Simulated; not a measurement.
Spin states of SiHF, started from a rough parent molecule geometry. Each multiplicity (1, 3) was relaxed separately from this start (or a copy with other small noise):

```xyz
3

Si     0.0014    -0.0300     0.7238
H     -0.6900    -0.8708    -0.2762
F      0.6887     0.9008    -0.4476
```

Charge 0. Energies are electronic, without zero-point terms. Runs at multiplicity 5 are not shown (unconverged, doubtful or too high), so this orders the listed states alone. The multiplicity alone is fixed; the spatial state is the one that the search reached.

Problem. Give the order of the spin states from r2SCANh/def2-TZVP (unrestricted).

Solution. Singlet < triplet. The singlet lies lowest; the triplet follows 28.7 kcal/mol above it.

```
state    ΔE (kcal/mol)  <S²>  point group                 bonding  Hessian
-------  -------------  ----  -----------  ----------------------  -------
singlet            0.0  0.00           Cs   same bonds, bent, 96°  minimum
triplet           28.7  2.00           Cs  same bonds, bent, 114°  minimum
```

- singlet: distances Si1–H2 1.538 Å, Si1–F3 1.609 Å; angles at Si1 96°.
- triplet: distances Si1–H2 1.488 Å, Si1–F3 1.603 Å; angles at Si1 114°.
